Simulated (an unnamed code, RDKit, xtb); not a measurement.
Species: tetramethylgermane, C₄H₁₂Ge (charge 0, singlet). SMILES: [CH3][Ge]([CH3])([CH3])[CH3]

Atoms: C1, Ge2, C3, C4, C5, H6, H7, H8, H9, H10, H11, H12, H13, H14, H15, H16, H17. Bonds: C1-Ge2, C1-H6, C1-H7, C1-H8, Ge2-C3, Ge2-C4, Ge2-C5, C3-H9, C3-H10, C3-H11, C4-H12, C4-H13, C4-H14, C5-H15, C5-H16, C5-H17.

Optimised bond lengths (Å) and angles (degrees) at several levels: GFN-FF with xtb; UFF with RDKit; GFN1-xTB with xtb; HF/def2-TZVP with the unnamed code; SVWN5/def2-TZVP with the unnamed code; B3LYP-D3(BJ)/def2-TZVP with the unnamed code; wB97X-V/def2-TZVP with the unnamed code.

```
coordinate  GFN-FF    UFF  GFN1-xTB  HF/def2-TZVP  SVWN5/def2-TZVP  B3LYP-D3(BJ)/def2-TZVP  wB97X-V/def2-TZVP
----------  ------  -----  --------  ------------  ---------------  ----------------------  -----------------
C1-Ge2       1.946  1.943     1.974         1.970            1.941                   1.970              1.958
C1-H6        1.086  1.109     1.092         1.085            1.101                   1.091              1.094
Ge2-C3       1.946  1.943     1.974         1.970            1.941                   1.970              1.958
Ge2-C1-H6    109.9  109.4     111.5         110.8            110.7                   110.6              110.8
H6-C1-H7     109.1  109.5     107.3         108.1            108.3                   108.4              108.1
```
